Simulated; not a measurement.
Reactions of CH₉BOSi₂ (`COB[SiH2][SiH3]`).

Gas-phase electronic energies from the program, PBE0-D4/def2-TZVP geometries. CCSD(T)/CBS adds triple-zeta CCSD(T) − MP2 to the extrapolated MP2 energy (def2 sets, frozen cores). This one scheme is used for every species. DFT in def2-TZVPP. def2 core potentials past Kr. For Cd outer-core shells are correlated without core-valence functions, which leaves a few kJ/mol of doubt a bond. One conformer a species, not always the lowest.

```json
{"reaction": "`COB[SiH2][SiH3]` + `CO[SiH2]F` → `F[SiH2]O[SiH2][SiH3]` + `CBOC`", "CCSD(T)/CBS(def2) (eV)": "?"}
{"reaction": "`COB[SiH2][SiH3]` + `SC1=NC1` → `[SiH3][SiH2]BS` + `COC1=NC1`", "CCSD(T)/CBS(def2) (eV)": "0.40"}
{"reaction": "`COB[SiH2][SiH3]` + `CBCl` → `[SiH3][SiH2]Cl` + `CBBOC`", "CCSD(T)/CBS(def2) (eV)": "?"}
{"reaction": "`COB[SiH2][SiH3]` + `[OH][Cd][Cl]` → `[SiH3][O][Cd][Cl]` + `COB[SiH3]`", "CCSD(T)/CBS(def2) (eV)": "-1.00"}
{"reaction": "`COB[SiH2][SiH3]` + `F[SiH2]N[SiH3]` → `F[SiH2]N[SiH2][SiH3]` + `COB[SiH3]`", "CCSD(T)/CBS(def2) (eV)": "?"}
{"reaction": "`COB[SiH2][SiH3]` + `OCS` → `COBCS` + `O[SiH2][SiH3]`", "CCSD(T)/CBS(def2) (eV)": "-1.99"}
{"reaction": "`COB[SiH2][SiH3]` + `N=C=C[O][AlH2]` → `[AlH2][O]B[SiH2][SiH3]` + `COC=C=N`", "CCSD(T)/CBS(def2) (eV)": "-0.03"}
{"reaction": "`COB[SiH2][SiH3]` + `BN` → `BN[SiH2][SiH3]` + `BOC`", "CCSD(T)/CBS(def2) (eV)": "-0.49"}
{"reaction": "`COB[SiH2][SiH3]` + CH₄ → `CBOC` + disilane", "CCSD(T)/CBS(def2) (eV)": "-0.18"}
{"reaction": "`COB[SiH2][SiH3]` + `O[SiH](F)F` → `F[SiH](F)O[SiH3]` + `COB[SiH3]`", "CCSD(T)/CBS(def2) (eV)": "-0.99"}
```

**Question.** Fill in the missing values. (Best estimate.)

**Answer.** The calculation gave: `COB[SiH2][SiH3]` + `CO[SiH2]F` → `F[SiH2]O[SiH2][SiH3]` + `CBOC`: -2.25 eV; `COB[SiH2][SiH3]` + `CBCl` → `[SiH3][SiH2]Cl` + `CBBOC`: +0.29 eV; `COB[SiH2][SiH3]` + `F[SiH2]N[SiH3]` → `F[SiH2]N[SiH2][SiH3]` + `COB[SiH3]`: +0.12 eV.

Largest T1 diagnostic: 0.016, for `[SiH3][SiH2]BS`.

Wall times of runs on species here (4 to 14 atoms): PBE0-D4/def2-TZVPP single point (28 runs), 0.25 to 4.9 s each on 2 to 4 threads; CCSD(T)/def2-TZVPP single point (28 runs), 0.55 s to 16 min each on 2 to 4 threads, plus one NVIDIA H100 GPU for 2 of the runs. They ran on various AMD EPYC, Arm Neoverse and Intel Xeon processors (where recorded). Some hosts and some GPUs were shared with other jobs. The program was a development build.
